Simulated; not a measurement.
Results of a calculation; reference values are marked as such.
Neutral potassium, 19 electrons, occupied as [Ne] 3s1.5 3p6 4s1 5s0.5 (fractional occupations, a model configuration).

Code: a radial shooting solver on a logarithmic mesh with Libxc functionals. Model: Dirac Kohn-Sham, PBE, spin-unpolarised, spherical densities, point nucleus.

Energy parts (Ry):
total: -1202.80355
kinetic: 1211.15592
electron-nucleus: -2856.63164
Hartree: 508.93366
exchange-correlation: -66.26150

Orbitals (lengths in bohr, moments of r in powers of bohr):
orbital  occ.  eigenvalue (Ry)      <r^4>  small-component weight
1s1/2       2        -259.3458  0.0002013                4.60e-03
2s1/2       2        -26.45341    0.05652                7.56e-04
2p1/2       2        -21.20976    0.04789                7.34e-04
2p3/2       4        -20.99708    0.04906                7.28e-04
3s1/2     1.5         -2.98753      5.372                1.40e-04
3p1/2       2         -1.76559      9.369                1.14e-04
3p3/2       4         -1.74487      9.588                1.13e-04
4s1/2       1         -0.29574      712.1                1.50e-05
5s1/2     0.5         -0.06198      38190                2.24e-06

The highest occupied level is 5s1/2 at -0.843 eV. The density falls to 0.001 e/bohr^3 at r = 4.47 bohr.

Time and hardware: the run behind this took 0.14 s (wall time) on one thread of Arm Neoverse N1. The host was shared, so the time is rough.
